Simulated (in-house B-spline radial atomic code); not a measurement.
Spin-orbit splittings of orbital energies (j = l + 1/2 less j = l - 1/2) and ratios of mean radii (lower j over upper j) along the 53-electron series, configuration [Kr] 4d10 4f7. Computed with a B-spline radial code for spherical atoms: Dirac-Hartree-Fock, average of the configuration, finite nuclei.

For ions that NIST doesn't list, the configuration is carried over from the isoelectronic series.

| ion | Z | splitting of 4d (eV) | radius ratio of 4d | splitting of 3d (eV) | radius ratio of 3d | splitting of 4p (eV) | radius ratio of 4p |
| --- | --- | --- | --- | --- | --- | --- | --- |
| Mt56+ | 109 | 123.3 | 0.96427 | 402.02 | 0.946 | 705.73 | 0.86637 |
| Ds57+ | 110 | 129.26 | 0.96362 | 419.52 | 0.94495 | 746.5 | 0.86302 |
| Rg58+ | 111 | 135.45 | 0.96295 | 437.61 | 0.94389 | 789.52 | 0.85957 |
| Cn59+ | 112 | ? | ? | ? | ? | ? | ? |
| Fl61+ | 114 | 155.37 | 0.96091 | 495.48 | 0.94063 | 933.3 | 0.84863 |
| Mc62+ | 115 | 162.48 | 0.96021 | 516.03 | 0.93953 | 986.68 | 0.84476 |
| Lv63+ | 116 | 169.84 | 0.95951 | 537.23 | 0.9384 | 1043.03 | 0.84078 |
| Ts64+ | 117 | ? | ? | ? | ? | ? | ? |
| Og65+ | 118 | 185.32 | 0.95807 | 581.64 | 0.93613 | 1165.58 | 0.83244 |

Fill in the row of Cn59+.

splitting of 4d (eV): 141.86; radius ratio of 4d: 0.96228; splitting of 3d (eV): 456.28; radius ratio of 3d: 0.94282; splitting of 4p (eV): 834.89; radius ratio of 4p: 0.85603.

Fill in the row of Ts64+.

splitting of 4d (eV): 177.45; radius ratio of 4d: 0.95879; splitting of 3d (eV): 559.1; radius ratio of 3d: 0.93727; splitting of 4p (eV): 1102.6; radius ratio of 4p: 0.83667.

With what power of Z does the column «splitting of 3d (eV)» change over this range?

A fit of the logarithm of its size against log Z from Z = 109 to 118 has slope 4.66. An unscreened hydrogenic electron would give 4 at low Z; screening makes the apparent power larger near the neutral end, and relativity raises it again at high Z.

Run times: 9 timed runs behind this needed 0.71 to 1.5 s of wall time each (median 0.91 s), on one thread (processor not recorded).
